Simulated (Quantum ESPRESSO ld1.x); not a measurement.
All-electron atom: Np II in [Hg] 5f4 6p5.5 6d1 7s1.5 (fractional occupations, a model configuration). Method: scalar-relativistic Kohn-Sham, exchange-only LDA, spin-polarised, spherical densities, point nucleus; open shells are filled with parallel spins first; computed with ld1.x of Quantum ESPRESSO 7.5.

X-ray form factor f0, the Fourier transform of the density (f0(0) = 92):

| sin(theta)/lambda (1/angstrom) | f0 (electrons) |
|---|---|
| 0.05 | 90.558 |
| 0.1 | 86.967 |
| 0.15 | 82.510 |
| 0.2 | 77.945 |
| 0.25 | 73.542 |
| 0.3 | 69.404 |
| 0.4 | 62.091 |
| 0.5 | 55.976 |
| 0.6 | 50.768 |
| 0.8 | 42.320 |
| 1 | 35.880 |
| 1.25 | 29.670 |
| 1.5 | 24.725 |
| 2 | 17.904 |

Run time: the calculation behind this took 1.1 s of wall time on one thread (processor not recorded).
